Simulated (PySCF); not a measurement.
Geometry:
| atom | x (Å) | y (Å) | z (Å) |
| --- | --- | --- | --- |
| C1 | -2.797 | -1.190 | -0.408 |
| Si2 | -1.779 | 0.358 | -0.584 |
| C3 | -1.945 | 1.578 | 0.810 |
| N4 | -0.045 | -0.177 | -0.577 |
| N5 | 0.353 | -1.253 | -1.240 |
| C6 | 1.663 | -1.292 | -1.049 |
| C7 | 2.040 | -0.190 | -0.246 |
| Si8 | 3.711 | 0.348 | 0.402 |
| N9 | 0.923 | 0.491 | 0.026 |
| H10 | -2.616 | -1.664 | 0.569 |
| H11 | -3.872 | -0.963 | -0.491 |
| H12 | -2.528 | -1.908 | -1.196 |
| H13 | -2.005 | 1.004 | -1.910 |
| H14 | -1.177 | 2.361 | 0.723 |
| H15 | -2.938 | 2.053 | 0.794 |
| H16 | -1.811 | 1.078 | 1.781 |
| H17 | 2.276 | -2.083 | -1.478 |
| H18 | 3.751 | 0.274 | 1.893 |
| H19 | 4.018 | 1.746 | -0.021 |
| H20 | 4.745 | -0.575 | -0.157 |

Geometry: PBE0-D3(BJ)/def2-SVP; GIAO absolute shieldings from PySCF 2.14.0 with density-fitted response routines, gas phase, non-relativistic, averaged over equivalent atoms.

At B97-2/pcSseg-1 (222 basis functions, 38 s wall time on 1 thread of an Arm Neoverse V1, shared host):
| atoms | σ (ppm) |
| --- | --- |
| C6 | 37.9 |
| C7 | 46.3 |
| C1/C3 | 186.1 |
| Si2 | 352.2 |
| Si8 | 435.5 |
| N9 | -121.1 |
| N5 | -101.2 |
| N4 | -31.3 |
| H17 | 23.49 |
| H13 | 26.27 |
| H18/H19/H20 | 26.95 |
| H10/H11/H12/H14/H15/H16 | 30.64 |

Question: What do these become at PBE0/pcSseg-1?

Answer: 
| atoms | σ at PBE0/pcSseg-1 | change |
| --- | --- | --- |
| C6 | 35.7 | -2.2 |
| C7 | 44.2 | -2.1 |
| C1/C3 | 187.0 | +0.9 |
| Si2 | 345.2 | -7.0 |
| Si8 | 432.2 | -3.3 |
| N9 | -127.8 | -6.7 |
| N5 | -107.3 | -6.1 |
| N4 | -35.4 | -4.1 |
| H17 | 23.33 | -0.16 |
| H13 | 26.05 | -0.22 |
| H18/H19/H20 | 26.75 | -0.20 |
| H10/H11/H12/H14/H15/H16 | 30.53 | -0.11 |

The largest change is at Si2 (silicon bonded to 2 C, N, H). Cost: 222 basis functions, 41 s wall time on 1 thread of an Arm Neoverse V1, shared host. The order of the carbon signals is the same at both levels.
